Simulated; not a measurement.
Input:

Input:
```yaml
crystal:
  periodic: [false, false, false]
  atoms:
    - {symbol: Te, position_ang: [0.01402436, 0.77151767, -0.01402458]}
    - {symbol: H, position_ang: [-1.17025163, -0.38997573, 0.00423775]}
    - {symbol: H, position_ang: [1.17078358, -0.38337011, -0.01608098]}
basis:
  gaussian:
    orbitals: def2-TZVP
hamiltonian:
  xc: b3lyp
  dispersion: d3bj
total_charge: -1
magnetization: {spin_polarized: true, initial_magnetization: 1}
relax: {f_tol: 0.002, max_steps: 150}
```

Problem. What final total energy does it print?

Solution. -269.29057 Eh (B3LYP-D3(BJ)/def2-TZVP). This is the energy where the relaxation ends: the doublet H₂Te⁻ anion does not keep its two equal bonds, and one Te–H bond stretches far, leaving a loosely bound HTe⁻···H. The basis has 62 functions.
